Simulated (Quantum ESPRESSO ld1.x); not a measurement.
Input file for ld1.x (Quantum ESPRESSO 7.5):

```
 &input
    atom='Ga',
    iswitch=1,
    rel=1,
    lsd=1,
    dft='PZ',
    config='[Ne] 3s2 3p3',
    verbosity='high',
    prefix='ld1',
    max_out_wfc=37,
    file_charge='ld1.rho',
 /
```

Command: `OMP_NUM_THREADS=1 ld1.x < ld1.in > ld1.out`

It prints:

```
     Program LD1 v.7.5 starts

     --------------------------- All-electron run ----------------------------

     scalar relativistic calculation

     atomic number is 31.00
     dft =PZ   lsd =1 sic =0 latt =0  beta=0.20 tr2=1.0E-14
     Exchange-correlation= PZ
                           (   1   1   0   0   0   0   0)
     mesh =2005 r(mesh) =  99.28682 a.u. xmin = -8.00 dx = 0.00800
     1 Ry =  13.60569312 eV, c = 137.03599908

     n l     nl                  e(Ry)          e(Ha)          e(eV)
     1 0     1S 1( 1.00)    -793.652095360    -396.826047680 -10798.1868559
     2 0     2S 1( 1.00)    -134.929352637     -67.464676319  -1835.8073653
     2 1     2P 1( 3.00)    -123.303805032     -61.651902516  -1677.6337322
     3 0     3S 1( 1.00)     -46.111389842     -23.055694921   -627.3774197
     3 1     3P 1( 3.00)     -42.458468268     -21.229234134   -577.6768897
     1 0     1S 2( 1.00)    -793.413722644    -396.706861322 -10794.9436299
     2 0     2S 2( 1.00)    -134.701531102     -67.350765551  -1832.7076954
     2 1     2P 2( 3.00)    -123.028819316     -61.514409658  -1673.8923609
     3 0     3S 2( 1.00)     -45.335088168     -22.667544084   -616.8152973
     3 1     3P 2( 0.00)     -41.683047527     -20.841523764   -567.1267531

     final scf error:  5.7E-17 reached in  17 iterations

     Etot =   -3618.923260 Ry,   -1809.461630 Ha,  -49237.959315 eV
     Total magnetization:    3.00 Bohr mag.

     Ekin =    3685.024368 Ry,    1842.512184 Ha,   50137.310697 eV
     Encl =   -8034.940722 Ry,   -4017.470361 Ha, -109320.937720 eV
     Eh   =     840.000859 Ry,     420.000429 Ha,   11428.793905 eV
     Exc  =    -109.007765 Ry,     -54.503882 Ha,   -1483.126197 eV

     normalization and overlap integrals

     s(1S/1S) =  1.000000  <r> =   0.0487  <r2> =    0.0032  r(max) =   0.0317
     s(1S/2S) = -0.004680
     s(1S/3S) = -0.002087
     s(2S/2S) =  1.000000  <r> =   0.2164  <r2> =    0.0551  r(max) =   0.1816
     s(2S/3S) = -0.001221
     s(2P/2P) =  1.000000  <r> =   0.1890  <r2> =    0.0436  r(max) =   0.1463
     s(2P/3P) = -0.001016
     s(3S/3S) =  1.000000  <r> =   0.5581  <r2> =    0.3540  r(max) =   0.5179
     s(3P/3P) =  1.000000  <r> =   0.5496  <r2> =    0.3479  r(max) =   0.5056
     s(1S/1S) =  1.000000  <r> =   0.0487  <r2> =    0.0032  r(max) =   0.0317
     s(1S/2S) = -0.004683
     s(1S/3S) = -0.002077
     s(2S/2S) =  1.000000  <r> =   0.2161  <r2> =    0.0550  r(max) =   0.1816
     s(2S/3S) = -0.001217
     s(2P/2P) =  1.000000  <r> =   0.1889  <r2> =    0.0435  r(max) =   0.1463
     s(2P/3P) = -0.001012
     s(3S/3S) =  1.000000  <r> =   0.5602  <r2> =    0.3569  r(max) =   0.5179
     s(3P/3P) =  1.000000  <r> =   0.5518  <r2> =    0.3510  r(max) =   0.5056

     ------------------------ End of All-electron run ------------------------
```

Run on one thread of a shared host, so times are rough (Intel(R) Xeon(R) Processor @ 2.60GHz): 0.36 s of CPU time, 1.4 s wall, 17 iterations on 2005 mesh points.
